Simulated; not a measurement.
Polarisabilities and homonuclear dispersion coefficients (atomic units). Code: a radial shooting solver on a logarithmic mesh with Libxc functionals. Model: scalar-relativistic Kohn-Sham, exchange-only LDA, spin-polarised, spherical densities, finite nucleus; open shells are filled with parallel spins first (spin-orbit coupling, left out, can overturn this in heavy ions); Fermi nuclear charge, rms radius of each element as measured or else 0.836 A^(1/3) + 0.57 fm. Response by self-consistent Sternheimer equations with the Hartree and adiabatic exchange-only LDA kernel, the relativistic mass of each level held fixed and spin-orbit coupling left out. For heavy and open-shell atoms this level of theory can miss by tens of per cent. "Uncoupled" leaves out the induced potential. Quadrupole and octupole values are given only where no p, d or f shell is open.

species     configuration  alpha1 (bohr^3)  alpha1, uncoupled  alpha2 (bohr^5)  alpha3 (bohr^7)     C6     C8  recommended alpha1
Gd+      [Xe] 4f7 5d1 6s1            69.04              105.2                -                -  640.6      -                   -
Os3+        [Xe] 4f14 5d5            7.437              11.00                -                -  41.92      -                   -
Mg               [Ne] 3s2            77.40              136.7             1072            24290  698.0  54820        71.2 +/- 0.4
Fe           [Ar] 3d6 4s2            64.00              116.5                -                -  571.1      -            62 +/- 4
C2+              [He] 2s2            4.254              8.133            5.710            19.67  6.570  64.26                   -
Bi+              [Hg] 6p2            29.15              45.66                -                -  271.6      -                   -

Recommended values: Schwerdtfeger and Nagle, table of static dipole polarisabilities (2023 update), measured or computed.

Time and hardware: 6 timed runs behind this needed 0.2 to 6.7 s of wall time each (median 1.9 s), on one thread (processor not recorded).
